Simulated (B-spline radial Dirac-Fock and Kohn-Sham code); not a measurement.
# Lr³⁹⁺: scattering cross sections and density moments

System: the Lr³⁹⁺ ion, 1s2 2s2 2p6 3s2 3p6 3d10 4s2 4p6 4d10 4f14 5s2 5p2.

Input file task.json (cfg lists n, l and occupation; rrms is the nuclear radius in fm):

```json
{"items": [{
  "Z": 103,
  "q": 39,
  "cfg": [[1, 0, 2], [2, 0, 2], [2, 1, 6], [3, 0, 2], [3, 1, 6], [3, 2, 10], [4, 0, 2], [4, 1, 6], [4, 2, 10], [4, 3, 14], [5, 0, 2], [5, 1, 2]],
  "A": 266,
  "rrms": 5.9465,
  "do": ["scatter"],
  "s": [0.0, 0.05, 0.1, 0.15, 0.2, 0.25, 0.3, 0.35, 0.4, 0.45, 0.5, 0.6, 0.7, 0.8, 0.9, 1.0, 1.1, 1.2, 1.4, 1.6, 1.8, 2.0, 2.5, 3.0, 3.5, 4.0, 5.0, 6.0],
  "pz": [0, 0.1, 0.14, 0.2, 0.29, 0.42, 0.59, 0.85, 1.2, 1.7, 2.5, 3.5, 5.0, 7.2, 10.0, 15.0, 21.0, 30.0, 43.0, 61.0, 87.0],
  "hv_scatter": [1000, 8047.8, 10000, 30000, 100000, 200000, 500000, 1000000]
}]}
```

Launch: `python xray_run.py task.json out`

Level of theory: relativistic Hartree-Fock (Dirac-Fock) wave functions, averaged over the configuration; a radial atomic solver.

* Sum of ⟨r⟩: 13.77 bohr
* Sum of ⟨r²⟩: 4.505 bohr²
* Sum of ⟨1/r⟩: 925.84 per bohr
* Langevin diamagnetic susceptibility: -3.57 × 10⁻⁶ cm³/mol
* Lamb shielding (α²/3)Σ⟨1/r⟩: 16430 ppm

Coherent scattering is the Thomson cross section weighted by f₀², without anomalous dispersion; incoherent scattering is Klein-Nishina weighted by S. The Lamb formula is the non-relativistic shielding expression. Electron correlation is left out. A dash stands where the photon energy is too low for the impulse approximation behind that column.

| hν (keV) | coherent (b) | incoherent (b) | incoherent per electron (b) |
| --- | --- | --- | --- |
| 1 | 2716 | – | – |
| 8.0478 | 2235 | 2.998 | 0.0468 |
| 10 | 2036 | 4.144 | 0.0648 |
| 30 | 728.8 | 13.45 | 0.210 |
| 100 | 125.1 | 22.68 | 0.354 |
| 200 | 38.78 | 22.29 | 0.348 |
| 500 | 7.428 | 17.55 | 0.274 |
| 1000 | 2.005 | 13.21 | 0.206 |

Incoherent scattering overtakes coherent scattering between 200 and 500 keV.

Values without a named source are computed, but for edge energies of neutral atoms, which are taken from tables.
